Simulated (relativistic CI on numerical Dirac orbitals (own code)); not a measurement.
**Lv LXXXII: q coefficients and field-shift factors**

Method of calculation: Dirac-Coulomb-Breit CI, KLI orbitals optimised for each configuration, derivatives by finite differences, unscaled Slater integrals, QED left out (own radial code, finite nucleus).

CI space (outside the closed core [Ar] 3d10): 4s²4p⁵, 4s²4p⁴4d, 4s4p⁶, 4s²4p⁴4f, 4s4p⁵4d, 4s4p⁵4f. Double excitations out of closed p, d and f shells are left out; levels of such configurations are missing from the list, as are those of other unlisted configurations, and high levels can miss mixing partners.

With x = (α/α₀)² − 1 an excitation energy changes as ω = ω₀ + qx; K = 2q/ω₀ is the relative enhancement. Terms are leading LS components, so labels can repeat. The field-shift factor is F = δν/δ⟨r²⟩ for the transition from the lowest level.

Lowest level 4s²4p⁵ ²P°3/2.

| Level | ω₀ (cm⁻¹) | q (cm⁻¹) | K | F (GHz/fm²) |
| --- | --- | --- | --- | --- |
| 4s²4p⁴4d ²D3/2 | 2518549 | 266000 | 0.211 | 795 |
| 4s²4p⁴4d ⁴D5/2 | 2576412 | 274400 | 0.213 | 796 |
| 4s²4p⁴4d ⁴P1/2 | 2582234 | 274600 | 0.213 | 755 |
| 4s²4p⁴4d ²F7/2 | 2587926 | 262900 | 0.203 | 783 |
| 4s²4p⁴4d ²D3/2 | 2730904 | 276900 | 0.203 | 807 |
| 4s²4p⁴4d ²F7/2 | 4121263 | 1.953e+06 | 0.948 | 1430 |
| 4s²4p⁴4d ⁴F9/2 | 4132215 | 1.951e+06 | 0.944 | 1420 |
| 4s²4p⁴4d ²P1/2 | 4219860 | 1.971e+06 | 0.934 | 1300 |
| 4s²4p⁴4d ²D5/2 | 4341944 | 1.961e+06 | 0.903 | 1470 |
| 4s²4p⁴4d ²P3/2 | 4439212 | 1.978e+06 | 0.891 | 1440 |
| 4s²4p⁴4d ²D5/2 | 4491195 | 1.983e+06 | 0.883 | 1410 |
| 4s²4p⁴4f ²F°5/2 | 7051091 | 1.977e+06 | 0.561 | 2090 |
| 4s²4p⁴4f ⁴D°3/2 | 7081818 | 1.979e+06 | 0.559 | 2110 |

At this charge energies of transitions that change n are usually good to better than 1 %, and those within a shell (Δn = 0) to a few per cent.
